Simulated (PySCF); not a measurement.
## Two-component Hartree-Fock for Hs(95+) (hassium, charge +95)

Start: [Ne] 3s2 3p1; 3p3/2 filled at m_j = +3/2. Calculated with PySCF 2.14 in an uncontracted even-tempered set (17 s from 46 bohr⁻², ratio 2.4; 15 p from 60 bohr⁻², ratio 2.4; 4 d from 190 bohr⁻², ratio 2.6; 4 f from 290 bohr⁻², ratio 2.6): generalised Hartree-Fock with the X2C-1e Hamiltonian and a Gaussian nucleus; one run each with spin-orbit coupling (SO) screened by Boettger's factors, then bare. This is a chosen level, not necessarily the ground level.

```csv
spinor shell,electrons,"ε, screened SO (eV)","ε, bare SO (eV)",weight of nominal j (bare SO),"rms radius, bare SO (bohr)"
1s1/2,2,-184781.5,-184773.3,1.000,0.0116
2s1/2,2,-45079.6,-45077.7,1.000,0.0470
2p1/2,2,-44139.2,-44342.5,1.000,0.0383
2p3/2,4,-35144.4,-35109.7,1.000,0.0500
3s1/2,2,-18040.7,-18040.3,1.000,0.115
3p3/2,1,-15256.5,-15246.5,1.000,0.126
```

```csv
quantity,screened SO,bare SO
E (hartree),-28718.68304,-28728.39478
M_J,3/2,3/2
⟨J²⟩,3.750,3.750
⟨L²⟩,2.206,2.216
⟨S²⟩,0.956,0.966
```

Each row is a mean over spinors that exchange with the open shell spreads, by up to 45.404 eV (3s1/2).

Breit and QED terms are absent; they matter most for the inner s and p1/2 levels.

Densities and radii are taken from the X2C orbitals without a picture-change correction, which distorts them close to the nucleus.
